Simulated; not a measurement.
Task: The mean radii <r> (bohr) of the occupied orbitals of an atom or ion are listed with their occupations. Calculated with a radial shooting solver on a logarithmic mesh with Libxc functionals: scalar-relativistic Kohn-Sham, BLYP, spin-polarised, spherical densities, point nucleus.

| orbital | occ. | <r> |
|---|---|---|
| 1s up | 1 | 0.01527 |
| 1s down | 1 | 0.01527 |
| 2s up | 1 | 0.06427 |
| 2s down | 1 | 0.06427 |
| 2p up | 3 | 0.05882 |
| 2p down | 3 | 0.05882 |
| 3s up | 1 | 0.1659 |
| 3s down | 1 | 0.1659 |
| 3p up | 3 | 0.1685 |
| 3p down | 3 | 0.1685 |
| 3d up | 5 | 0.1528 |
| 3d down | 5 | 0.1528 |
| 4s up | 1 | 0.3632 |
| 4s down | 1 | 0.3632 |
| 4p up | 3 | 0.3885 |
| 4p down | 3 | 0.3884 |
| 4d up | 5 | 0.4064 |
| 4d down | 5 | 0.4064 |
| 4f up | 7 | 0.4177 |
| 4f down | 7 | 0.4177 |
| 5s up | 1 | 0.7879 |
| 5s down | 1 | 0.7879 |
| 5p up | 3 | 0.8943 |
| 5p down | 3 | 0.8938 |
| 5d up | 5 | 1.117 |
| 5d down | 5 | 1.111 |
| 6s up | 1 | 1.853 |
| 6s down | 1 | 1.845 |
| 6p up | 2 | 2.256 |

Name the element and its charge. Open shells, if any, are filled with parallel spins first.

Result: Z = 85, astatine, charge +3: At3+ in [Hg] 6p2. The 1s radius gives Z: for a bare nucleus <r> = (2 gamma + 1)/(2Z) with gamma = sqrt(1 - (Z/c)^2), 0.01511 bohr for Z = 85, and screening makes it slightly larger (0.01527 here). The occupations add up to 82, and the charge is Z minus that.

The calculation behind this took 0.36 s on one thread (processor not recorded).
